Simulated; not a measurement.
The structure below was handed to an optimiser as a first guess. HfBr4 (intended: SMILES [Br][Hf]([Br])([Br])[Br]), all coordinates scaled by 0.88.

```xyz
5

Hf    -0.0001    -0.0011     0.0010
Br     1.7258    -0.5115    -1.2545
Br     0.6533     0.2634     2.0787
Br    -0.8980     1.8646    -0.7240
Br    -1.4810    -1.6155    -0.1012
```
Charge 0, spin multiplicity 1.

Question: What does the optimisation end at, by PBE/def2-TZVP with def2 ECPs, restricted?

Answer: After 4 energy evaluations the energy has fallen by 83.6 kcal/mol and the intended bonds are there. The end point (Td): minimum.

Final geometry:
Distances (Å): Hf1–Br2 2.484, Hf1–Br3 2.484, Hf1–Br4 2.484, Hf1–Br5 2.484; angles (°): Br2–Hf1–Br3 109.5, Br2–Hf1–Br4 109.5, Br2–Hf1–Br5 109.5, Br3–Hf1–Br4 109.5, Br3–Hf1–Br5 109.5, Br4–Hf1–Br5 109.5.

Spin–orbit coupling is left out, which matters for heavy atoms. Bonds are judged by distance (1.2 times the sum of covalent radii, 1.32 for bridging hydrogen, 1.5 where pieces are held stiffly; atoms across a flat four-ring of two O, N, S or halogen bridges, and doubly bridged s-block atoms, are not joined).
